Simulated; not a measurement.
Numerical settings for neutral copernicium, [Rn] 5f14 6d10 7s2. Calculated with a radial shooting solver on a logarithmic mesh with Libxc functionals: Dirac Kohn-Sham, PBEsol, spin-unpolarised, spherical densities, finite nucleus; Fermi nuclear charge, rms radius 6.07 fm (estimated from 0.836 A^(1/3) + 0.57 fm). The defaults (mesh step 0.008 in ln r, mesh end at 40 bohr or more with all orbitals vanishing there, Anderson mixing 0.5 over 9 steps, residual threshold near 1e-9 with the energy settled to 1e-9 hartree or 1e-11 of itself, here a cap of 62 iterations) give E = -47345.304 hartree and 6d5/2 at -7.013 eV in 15 iterations. Run on one thread of a shared host, so times are rough (Intel(R) Xeon(R) 6975P-C): 0.17 s of CPU time, 0.17 s wall, 15 iterations on 2440 mesh points. Changes against that run (0 stands for a change within the tolerance of the run):

| setting | iterations | converged | E (mhartree) | e(6d5/2) (meV) | CPU (s) |
|---|---|---|---|---|---|
| mesh step in ln r 0.003 | 15 | yes | 0 | 0 | 0.43 |
| mesh step in ln r 0.05 | 15 | yes | +1.28 | -0.0551 | 0.04 |
| mesh step in ln r 0.005 | 15 | yes | 0 | 0 | 0.26 |
| mesh end (bohr) 5 | 15 | yes | +68.1 | +1.39e+03 | 0.16 |
| mesh end (bohr) 12 | 15 | yes | 0 | +0.133 | 0.16 |
| residual threshold 0.1 | 9 | yes | 0 | -7.55 | 0.13 |
| residual threshold 0.001 | 9 | yes | 0 | -7.55 | 0.13 |
| mixing 0.01 | 31 | yes | 0 | 0 | 0.33 |
| linear mixing, mixing 1 | 62 | no | +1.19e+06 | +7.03e+03 | 2.8 |
| linear mixing, mixing 0.05 | 62 | no | +5.19 | -227 | 0.62 |
| mixing history 2 | 21 | yes | 0 | 0 | 0.21 |
| iteration cap 5 | 5 | no | +0.427 | -233 | 0.08 |

Settings that end as converged yet miss the energy by more than 1 mhartree: mesh step in ln r 0.05 (+0.00128 hartree); mesh end (bohr) 5 (+0.0681 hartree). A mesh that ends early acts as a hard wall.
